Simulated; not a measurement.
Computed with an electronic-structure code on PBE0-D4/def2-TZVP structures; ΔE is electronic, products minus reactants. CCSD(T)/CBS is the MP2 limit (def2-TZVPP, def2-QZVPP) plus CCSD(T) − MP2 in def2-TZVPP, frozen cores. DFT in def2-TZVPP. B3LYP here is the variant with VWN-RPA as its local correlation; programs differ in this. Scalar relativity is left out up to krypton. Each species was taken in one conformer, which may not be the lowest.

`CC1CCOCO1` + `[NH2][Zn][SH]` → `C[S][Zn][NH2]` + `C1COCOC1`  (substitution at a C–C bond)

| level | ΔE (kcal/mol) | difference from CCSD(T)/CBS |
| --- | --- | --- |
| PBE-D4 | 9.4 | -1.7 |
| r2SCAN-D4 | 10.6 | -0.5 |
| ωB97M-V | 11.0 | -0.1 |
| PBE | 9.0 | -2.1 |
| r2SCAN | 10.4 | -0.7 |
| PBE0 | 9.9 | -1.2 |
| B3LYP | 9.3 | -1.8 |
| HF/def2-TZVPP | 10.7 | -0.4 |
| MP2/def2-TZVPP | 11.5 | 0.4 |
| SCS-MP2/def2-TZVPP | 10.9 | -0.2 |
| CCSD/def2-TZVPP | 11.7 | 0.6 |
| CCSD(T)/def2-TZVPP | 11.6 | 0.5 |
| HF/def2-QZVPP | 10.7 | -0.4 |
| MP2/def2-QZVPP | 11.2 | 0.1 |
| SCS-MP2/def2-QZVPP | 10.7 | -0.4 |
| HF/CBS(def2) | 10.7 | -0.4 |
| CCSD(T)/CBS | 11.1 | 0 |

Largest T1 diagnostic among the species: 0.015.

From PBE to PBE0 (25 % exact exchange), in def2-TZVPP and without D4, ΔE moves by +0.9 kcal/mol. In def2-TZVPP, CCSD(T) changes the Hartree–Fock value by +0.9 kcal/mol (the triples alone add −0.1 kcal/mol) and MP2 changes it by +0.8 kcal/mol.

CCSD(T)/CBS has its own doubt, a few kJ/mol, so smaller differences from it don't rank the levels.

Wall-clock times of runs on species here (6 to 17 atoms): PBE-D4/def2-TZVPP single point (4 runs), 1.2 to 9 s each on 2 to 4 threads, plus one NVIDIA H100 GPU for 2 of the runs; PBE0-D4/def2-TZVP vibrational analysis (2 runs), 34 s to 2 min each on 4 threads. They ran on various AMD EPYC and Arm Neoverse processors. The hosts and some GPUs were shared, so the times are rough. The program was a development build.
